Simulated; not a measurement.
Isolated molecules relaxed with PBE0-D4/def2-TZVP; ΔE leaves out vibrations. CBS: MP2 limit from def2 TZ/QZ plus the TZ coupled-cluster correction, frozen cores. DFT in def2-TZVPP. HSE06 is defined as in plane-wave codes. For Ge outer-core shells are correlated without core-valence functions, which leaves a few kJ/mol of doubt a bond. Scalar relativity is left out up to krypton. Each species was taken in one conformer, which may not be the lowest.

`C[S][GeH]([F])[F]` + `C=CCS` → `C=C[CH2][GeH]([F])[F]` + `CSS`  (formal exchange of groups at a Ge–S bond)

Is it downhill or uphill in electronic energy at CCSD(T)/CBS, and by how much? (Best estimate.)

Computed: Uphill: ΔE = +0.20 eV.

What do these levels give: PBE-D4, r2SCAN-D4, BHLYP-D4, ωB97M-V, PBE-QIDH, r2SCANh, r2SCAN0, HSE06, BHLYP, CAM-B3LYP, HF/def2-SVP, CCSD/def2-TZVPP? (Best estimate.)

The program gave: PBE-D4 0.17, r2SCAN-D4 0.20, BHLYP-D4 0.23, ωB97M-V 0.21, PBE-QIDH 0.23, r2SCANh 0.21, r2SCAN0 0.22, HSE06 0.20, BHLYP 0.23, CAM-B3LYP 0.20, HF/def2-SVP 0.37, CCSD/def2-TZVPP 0.25 eV.

Largest T1 diagnostic among the species: 0.012.

In def2-TZVPP, CCSD(T) changes the Hartree–Fock value by −0.04 eV (the triples alone add +0.00 eV) and MP2 changes it by −0.04 eV. At CCSD(T), def2-SVP lies +0.22 eV from the extrapolated value and def2-TZVPP +0.05 eV.

Wall-clock times of runs on species here (7 to 12 atoms): PBE-D4/def2-TZVPP single point (4 runs), 1.9 to 2.7 s each on 2 to 4 threads, plus one NVIDIA H100 GPU for one of the runs; PBE0-D4/def2-TZVP vibrational analysis (4 runs), 57 s to 2.4 min each on 2 to 4 threads, plus one NVIDIA H100 GPU for one of the runs. The processor wasn't recorded. Some GPUs were shared with other jobs. The program was a development build.
